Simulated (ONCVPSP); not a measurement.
**Plane-wave convergence, ONCV potential for cerium (Ce)**

Ce (Z = 58), optimised norm-conserving Vanderbilt (ONCV), made with ONCVPSP 4.0.1 (revPBE, scalar-relativistic). Core [Kr] 4d10 4f1, reference 5s2 5p6 5d1 6s2. Waves: 5s+6s: rc 2.55 bohr, ncon 3, nbas 6, qcut 4 1/bohr, 2 projectors; 5p: rc 1.70 bohr, ncon 4, nbas 8, qcut 4 1/bohr, 2 projectors, debl 0.35 Ha; 5d: rc 2.95 bohr, ncon 5, nbas 10, qcut 4.2 1/bohr, 2 projectors, debl 1.7 Ha. Local part: polynomial inside 1.65 bohr (lpopt 5, dvloc0 4 Ha). Core correction: Teter function fitted to the true core (icmod 2), fcfact 0.65.

In the p channel the program set the typed energies aside and used -0.853, 0.250 Ha.

Question: For each optimised wave give the share of its norm inside rc, the residual kinetic energy above qcut (Ha) and the cutoffs (Ha) for errors of 10, 1, 0.1 and 0.01 mHa per electron.

Answer:

```csv
wave,norm inside rc,residual KE,10 mHa,1 mHa,0.1 mHa,0.01 mHa
5s,0.965,2.2e-05,2.2,5.2,7.0,14.7
6s,0.080,4.2e-05,1.8,5.1,7.3,14.8
5p,0.507,1.2e-02,8.6,55.3,69.8,89.8
p projector 2,0.101,5.2e-03,4.3,18.4,76.9,95.7
5d,0.588,6.3e-06,4.5,6.1,7.4,9.1
d projector 2,0.259,2.2e-04,6.0,7.9,9.6,14.2
```

The occupied waves need 55 Ha and 70 Ha for 1 and 0.1 mHa.

Time and hardware: the ONCVPSP run behind this needed 5 s of wall time on one thread (processor not recorded).
